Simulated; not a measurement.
`NBCl` + `N=CO` → `NB/N=C/O` + HCl  (ligand exchange at a B–Cl bond)

Computed with an electronic-structure code on PBE0-D4/def2-TZVP structures; ΔE is electronic, products minus reactants. CCSD(T)/CBS is the MP2 limit (def2-TZVPP, def2-QZVPP) plus CCSD(T) − MP2 in def2-TZVPP, frozen cores. This one scheme is used for every species. Functionals use def2-TZVPP. Each species was taken in one conformer, which may not be the lowest.

`NBCl`:

Z-matrix (Å, degrees):
```
N
B 1 1.383
H 1 1.006 2 123.2
H 1 1.005 2 122.2 3 -180.0
Cl 2 1.768 1 119.7 3 -0.0
H 2 1.191 1 121.5 3 180.0
```

`N=CO`:

Cartesian coordinates in Å:
```
N 0.146 0.237 0.999
C -0.107 -0.261 -0.128
O 0.088 0.415 -1.264
H -0.062 -0.417 1.746
H -0.498 -1.258 -0.340
H 0.433 1.285 -1.013
```

`NB/N=C/O`:

```xyz
10

N     0.416   -2.003    0.261
B     0.632   -0.651    0.013
N    -0.501    0.254    0.030
C    -0.290    1.476   -0.194
O    -1.257    2.392   -0.202
H     1.149   -2.689    0.266
H    -0.503   -2.366    0.451
H     1.754   -0.270   -0.209
H     0.680    1.939   -0.406
H    -2.080    1.918   -0.010
```

HCl:

Z-matrix (Å, degrees):
```
Cl
H 1 1.279
```

```tsv
level	ΔE (kJ/mol)
PBE-D4	21.7
B97M-V	20.9
ωB97M-V	21.9
PBE-QIDH	22.7
BHLYP	20.4
MP2/def2-TZVPP	22.0
HF/def2-QZVPP	21.0
SCS-MP2/def2-QZVPP	23.4
```

What does CCSD(T)/CBS give? (Best estimate.)

The calculation gave: +22.5 kJ/mol. The listed levels differ from it by -0.8, -1.6, -0.6, 0.2, -2.1, -0.5, -1.5, 0.9 kJ/mol.

Largest T1 diagnostic among the species: 0.015.

Leaving LDA and LC-ωPBE aside and taking each functional with its dispersion term where it has one, the values, not all of them listed here, spread over 5.1 kJ/mol, from CAM-B3LYP-D4 to ωB97X-V. LDA lies −8.4 kJ/mol from PBE without D4.

CCSD(T)/CBS has its own doubt, a few kJ/mol and more with outer-core shells, so smaller differences from it don't rank the levels.

Wall times of runs on species here (2 to 10 atoms): PBE-D4/def2-TZVPP single point (4 runs), 0.25 to 3.2 s each; LC-wPBE/def2-TZVPP single point (2 runs), 0.9 to 3.3 s each; wB97X-V/def2-TZVPP single point (4 runs), 0.6 to 10 s each; wB97M-V/def2-TZVPP single point (4 runs), 0.8 to 14 s each; MP2/def2-QZVPP single point (2 runs), 15 to 28 s each; CCSD(T)/def2-QZVPP single point (2 runs), 0.95 s to 9.2 min each. They ran on 2 threads of Arm Neoverse V1 or Arm Neoverse V2 (where recorded). Some hosts were shared with other jobs. The program was a development build.
